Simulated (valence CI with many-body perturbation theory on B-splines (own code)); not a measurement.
# Fl32+: electric-dipole lines

Computed by configuration interaction combined with many-body perturbation theory (CI+MBPT): four valence electrons over a frozen Dirac-Fock core [Xe] 4f14 5d10, a basis of 7 s, 7 p, 7 d, 7 f, 4 g, 2 h functions for each j, with the one-electron correlation potential Σ1, the two-electron term Σ2, the three-electron term Σ3, Breit, model QED; selected CI, second order for the rest, scaled by the run's own slope (own B-spline code, finite nucleus).

The last digits are not significant, and no measured levels were compared; by estimate large intervals hold to a few tenths of a per cent, small ones and those within an open d or f shell to about a per cent. The start configuration was taken from a lighter ion of the sequence.

Lines 151 to 200 of 546 in falling wavelength, among levels below 407890 cm⁻¹, chosen from the strongest by gf and those to the six lowest levels. Wavelengths and rates use the calculated energies. Electric multipoles are in the length gauge, E1 and E2 with the static RPA response of the core. Weak lines are less certain than strong ones. Lines between different terms over intervals too small for the method are left out, as are lines whose strength nearly cancels. Where a level lies close to another of its J and parity, the split of strength between their lines is uncertain. The highest levels of a list are the least certain.

Levels are named by their leading jj configuration (3d3/2^4 stands for four electrons in 3d with j = 3/2), which in mixed levels can hold well under half, so a name can repeat and another be missing. Letters in brackets count levels of one name in rising energy.

| λ vac (Å) | Upper | Lower | A (s⁻¹) | log gf | Branch % |
| --- | --- | --- | --- | --- | --- |
| 928.5 | (5f5/2 5f7/2^2 6s) J=5 [c] | (5f5/2^2 5f7/2^2) J=4 [d] | 1.77e+04 | -4.60 | 1.5 |
| 921.6 | (5f5/2^2 5f7/2^2) J=4 [f] | (5f5/2^3 6s) J=5 | 8.86e+04 | -3.99 | 68.9 |
| 920.6 | (5f5/2 5f7/2^2 6s) J=6 [b] | (5f5/2^2 5f7/2^2) J=6 [b] | 4.42e+04 | -4.14 | 8.4 |
| 919.6 | (5f5/2 5f7/2^3) J=5 [f] | (5f5/2^2 5f7/2 6s) J=4 [d] | 4.22e+04 | -4.23 | 12.3 |
| 918.0 | (5f7/2^3 6s) J=6 | (5f5/2 5f7/2^3) J=5 [b] | 5.21e+04 | -4.07 | 6.4 |
| 917.9 | (5f7/2^3 6s) J=7 | (5f5/2 5f7/2^3) J=7 [b] | 3.89e+04 | -4.13 | 3.4 |
| 912.9 | (5f7/2^4) J=2 [b] | (5f5/2 5f7/2^2 6s) J=1 [a] | 3.76e+04 | -4.63 | 4.1 |
| 909.2 | (5f5/2^2 5f7/2 6s) J=5 [d] | (5f5/2^3 5f7/2) J=4 [c] | 3.59e+04 | -4.31 | 6.2 |
| 908.6 | (5f7/2^3 6s) J=5 [a] | (5f5/2^2 5f7/2^2) J=4 [h] | 3.86e+04 | -4.28 | 4.9 |
| 907.4 | (5f5/2 5f7/2^2 6s) J=3 [b] | (5f5/2^2 5f7/2^2) J=4 [d] | 5.12e+04 | -4.35 | 5.9 |
| 906.4 | (5f5/2^2 5f7/2 6s) J=2 [a] | (5f5/2^3 5f7/2) J=3 [b] | 4.82e+04 | -4.53 | 40.0 |
| 903.7 | (5f5/2 5f7/2^2 6s) J=8 [a] | (5f5/2^2 5f7/2^2) J=9 | 1.30e+04 | -4.57 | 3.4 |
| 899.0 | (5f5/2^2 5f7/2 6s) J=3 [a] | (5f5/2^3 5f7/2) J=3 [b] | 4.77e+04 | -4.39 | 18.8 |
| 898.6 | (5f5/2 5f7/2^2 6s) J=4 [c] | (5f5/2^2 5f7/2^2) J=5 [c] | 1.60e+05 | -3.76 | 19.6 |
| 893.7 | (5f5/2 5f7/2^2 6s) J=3 [d] | (5f5/2^2 5f7/2^2) J=4 [f] | 7.21e+04 | -4.22 | 3.0 |
| 891.8 | (5f5/2 5f7/2^3) J=3 [e] | (5f5/2^2 5f7/2 6s) J=4 [b] | 6.66e+04 | -4.26 | 38.7 |
| 881.5 | (5f5/2 5f7/2^2 6s) J=8 [b] | (5f5/2^2 5f7/2^2) J=8 [c] | 1.96e+05 | -3.41 | 29.0 |
| 874.4 | (5f5/2 5f7/2^2 6s) J=5 [c] | (5f5/2^2 5f7/2^2) J=6 [c] | 5.34e+04 | -4.17 | 4.5 |
| 871.2 | (5f5/2 5f7/2^3) J=1 [c] | (5f5/2^2 5f7/2 6s) J=2 [c] | 1.12e+05 | -4.42 | 36.6 |
| 870.8 | (5f5/2^3 6s) J=1 | (5f5/2^4) J=2 | 3.62e+05 | -3.91 | 98.1 |
| 869.3 | (5f5/2^2 5f7/2 6s) J=4 [d] | (5f5/2^3 5f7/2) J=4 [c] | 1.00e+05 | -3.99 | 13.6 |
| 869.2 | (5f7/2^3 6s) J=5 [b] | (5f5/2 5f7/2^3) J=6 [c] | 7.85e+04 | -4.01 | 4.7 |
| 868.0 | (5f5/2 5f7/2^2 6s) J=4 [c] | (5f5/2^2 5f7/2^2) J=4 [d] | 4.24e+04 | -4.37 | 5.2 |
| 867.0 | (5f5/2 5f7/2^2 6s) J=5 [b] | (5f5/2^2 5f7/2^2) J=6 [b] | 6.91e+04 | -4.07 | 8.8 |
| 863.3 | (5f5/2 5f7/2^2 6s) J=5 [e] | (5f5/2^2 5f7/2^2) J=5 [e] | 3.80e+04 | -4.33 | 2.6 |
| 860.4 | (5f5/2 5f7/2^2 6s) J=3 [e] | (5f5/2^2 5f7/2^2) J=4 [g] | 1.88e+05 | -3.84 | 10.3 |
| 856.4 | (5f5/2^2 5f7/2 6s) J=5 [c] | (5f5/2^3 5f7/2) J=4 [b] | 9.23e+04 | -3.95 | 20.9 |
| 855.2 | (5f7/2^3 6s) J=6 | (5f5/2^2 5f7/2^2) J=6 [f] | 3.01e+04 | -4.37 | 3.7 |
| 849.8 | (5f5/2 5f7/2^2 6s) J=6 [c] | (5f5/2^2 5f7/2^2) J=6 [c] | 2.83e+04 | -4.40 | 9.1 |
| 848.5 | (5f5/2^3 6s) J=5 | (5f5/2^4) J=4 | 3.41e+03 | -5.39 | 87.3 |
| 843.3 | (5f5/2 5f7/2^3) J=2 [f] | (5f5/2^2 5f7/2 6s) J=3 [d] | 4.70e+04 | -4.60 | 16.4 |
| 840.0 | (5f5/2^2 5f7/2 6s) J=3 [d] | (5f5/2^3 5f7/2) J=4 [b] | 1.06e+05 | -4.10 | 12.8 |
| 838.8 | (5f5/2 5f7/2^2 6s) J=5 [a] | (5f5/2^2 5f7/2^2) J=5 [a] | 6.93e+04 | -4.09 | 15.8 |
| 836.3 | (5f5/2^2 5f7/2^2) J=4 [g] | (5f5/2^3 6s) J=5 | 3.82e+04 | -4.44 | 71.0 |
| 835.1 | (5f7/2^3 6s) J=5 [b] | (5f5/2 5f7/2^3) J=6 [b] | 9.88e+04 | -3.94 | 5.9 |
| 833.8 | (5f5/2 5f7/2^3) J=6 [d] | (5f5/2^2 5f7/2 6s) J=6 [b] | 1.88e+04 | -4.59 | 10.3 |
| 832.8 | (5f5/2 5f7/2^2 6s) J=1 [a] | (5f5/2^2 5f7/2^2) J=2 [c] | 9.61e+04 | -4.52 | 35.3 |
| 832.8 | (5f5/2 5f7/2^2 6s) J=5 [d] | (5f5/2^2 5f7/2^2) J=6 [d] | 2.04e+04 | -4.63 | 2.6 |
| 832.3 | (5f5/2^2 5f7/2 6s) J=4 [a] | (5f5/2^3 5f7/2) J=4 [a] | 5.76e+03 | -5.27 | 5.6 |
| 831.9 | (5f5/2^2 5f7/2 6s) J=5 [a] | (5f5/2^3 5f7/2) J=5 [a] | 2.84e+02 | -6.49 | 0.9 |
| 831.4 | (5f5/2^3 6s) J=2 [a] | (5f5/2^4) J=2 | 3.04e+05 | -3.80 | 98.6 |
| 831.3 | (5f5/2 5f7/2^2 6s) J=9 | (5f5/2^2 5f7/2^2) J=10 | 1.83e+04 | -4.44 | 4.6 |
| 827.7 | (5f5/2 5f7/2^2 6s) J=5 [b] | (5f5/2^2 5f7/2^2) J=4 [b] | 2.21e+04 | -4.60 | 2.8 |
| 825.3 | (5f5/2 5f7/2^2 6s) J=4 [e] | (5f5/2^2 5f7/2^2) J=5 [e] | 3.87e+04 | -4.45 | 2.9 |
| 822.9 | (5f5/2 5f7/2^2 6s) J=3 [b] | (5f5/2^2 5f7/2^2) J=4 [c] | 3.71e+04 | -4.58 | 4.3 |
| 822.7 | (5f5/2 5f7/2^2 6s) J=4 [e] | (5f5/2^2 5f7/2^2) J=3 [e] | 1.28e+05 | -3.93 | 9.7 |
| 821.9 | (5f5/2^2 5f7/2^2) J=4 [f] | (5f5/2^3 6s) J=4 | 3.30e+04 | -4.52 | 25.6 |
| 820.9 | (5f5/2 5f7/2^2 6s) J=2 [d] | (5f5/2^2 5f7/2^2) J=3 [d] | 6.82e+04 | -4.46 | 3.7 |
| 819.6 | (5f5/2 5f7/2^3) J=5 [d] | (5f5/2^2 5f7/2 6s) J=6 [a] | 4.84e+04 | -4.27 | 38.4 |
| 819.6 | (5f5/2 5f7/2^2 6s) J=6 [d] | (5f5/2^2 5f7/2^2) J=5 [c] | 2.29e+04 | -4.52 | 3.8 |

(1) How does gf follow from A for the line at 831.4 Å?

## Answers

(1) gf = 1.4992 × (2J+1)_upper × A / σ², with σ = 120284 cm⁻¹ and 2J+1 = 5: gf = 0.000158.

Timing: the calculation behind this took 2.9 min on one thread of Intel Xeon at 2.3 GHz. The host was shared with other jobs, which can slow a run.
